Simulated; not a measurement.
A set of 12 reactions (hydrolysis), with CCSD(T)/CBS values in kJ/mol:

| reaction | ΔE |
| --- | --- |
| `O=[CH][AlH][F]` + H₂O → `O=[CH][AlH][OH]` + H–F | 46.8 |
| `[OH][Al]([F])[Cl]` + H₂O → `[OH][Al]([OH])[Cl]` + H–F | 45.4 |
| `C[SiH2][SiH]([AlH2])Cl` + H₂O → `C[SiH2][SiH](O)Cl` + `[AlH3]` | -86.7 |
| `COB(O)Cl` + H₂O → `COB(O)O` + HCl | -37.1 |
| `[F][Y]([F])[Cl]` + H₂O → `[OH][Y]([F])[F]` + HCl | 57.7 |
| `C[S][Al]([OH])[SiH3]` + H₂O → `[OH][Al]([OH])[SiH3]` + CH₃SH | -25.7 |
| `CB[SiH]1C[SiH2]1` + H₂O → `OB[SiH]1C[SiH2]1` + CH₄ | -98.0 |
| `N[C](F)(F)[GeH3]` + H₂O → `O[C](F)(F)[GeH3]` + NH₃ | -0.4 |
| `[OH][Nb]([OH])([F])=[S]` + H₂O → `[OH][Nb]([OH])([OH])=[S]` + H–F | 30.9 |
| `C[SiH2][GeH2][F]` + H₂O → `[OH][GeH2][F]` + `C[SiH3]` | -25.9 |
| `F/C(Cl)=C\C(F)F` + H₂O → `O/C=C(/F)Cl` + `FCF` | 58.7 |
| `COCCCl` + H₂O → `COCCO` + HCl | 17.5 |

Calculated with an electronic-structure code (gas phase, PBE0-D4/def2-TZVP geometries, no zero-point term in ΔE). CCSD(T)/CBS adds triple-zeta CCSD(T) − MP2 to the extrapolated MP2 energy (def2 sets, frozen cores). Small cases extrapolate CCSD(T) itself. Double bonds are as drawn, so ΔE can hold a change between cis and trans. DFT in def2-TZVPP. B3LYP here is the variant with VWN-RPA as its local correlation; programs differ in this. Elements past krypton have def2 core potentials. For Ge, Nb, Y outer-core shells are correlated without core-valence functions, which leaves a few kJ/mol of doubt a bond. Scalar relativity is left out up to krypton. One conformer a species, not always the lowest.

(1) Give the mean, mean absolute and largest difference (level minus CCSD(T)/CBS, kJ/mol) for: PBE-D4, r2SCAN-D4, B3LYP-D4, ωB97X-V, B2PLYP, PBE, PBE0, B3LYP, HF/def2-TZVPP, SCS-MP2/def2-TZVPP, CCSD/def2-TZVPP, HF/def2-QZVPP, MP2/CBS(def2), CCSD/CBS(def2). (Best estimate.)

The largest T1 diagnostic in the set is 0.023, for `[OH][Nb]([OH])([OH])=[S]` (customary mark 0.02).

CCSD(T)/CBS is a level of theory with its own doubt, and the functionals carry their triple-zeta basis error, so these figures describe this set and don't rank the functionals.

Answers

(1) Computed: 
```
             level   mean  mean absolute  largest
            PBE-D4    2.1            7.1     17.2
         r2SCAN-D4   -2.0            3.4      8.7
          B3LYP-D4   -4.4            5.5    -15.6
           ωB97X-V   -5.0            6.3    -17.2
            B2PLYP   -6.2            7.3    -16.6
               PBE    0.4            6.0     15.5
              PBE0   -0.5            4.3    -11.8
             B3LYP   -7.2            9.4    -24.4
     HF/def2-TZVPP  -14.0           18.2    -66.6
SCS-MP2/def2-TZVPP   -5.7            5.8    -16.6
   CCSD/def2-TZVPP   -5.4            5.5    -14.3
     HF/def2-QZVPP  -13.7           18.8    -66.1
     MP2/CBS(def2)    1.1            3.9      9.8
    CCSD/CBS(def2)   -1.7            2.2     -9.1
```

Wall-clock times of runs on species here (2 to 14 atoms): PBE-D4/def2-TZVPP single point (33 runs), 0.2 to 6.5 s each on 2 to 4 threads; B3LYP-D4/def2-TZVPP single point (33 runs), 0.25 to 15 s each on 2 to 4 threads; CCSD(T)/def2-QZVPP single point (13 runs), 0.75 to 23 s each on 2 to 4 threads, plus one NVIDIA H100 GPU for 5 of the runs; wB97X-V/def2-TZVPP single point (33 runs), 0.4 to 23 s each on 2 to 4 threads; MP2/def2-QZVPP single point (19 runs), 3.4 to 61 s each on 2 to 4 threads, plus one NVIDIA H100 GPU for one of the runs; PBE0-D4/def2-TZVP vibrational analysis (24 runs), 0.8 s to 3.2 min each on 2 to 4 threads. They ran on various AMD EPYC, Arm Neoverse and Intel Xeon processors (where recorded). Some hosts and some GPUs were shared, so the times are rough. The program was a development build.
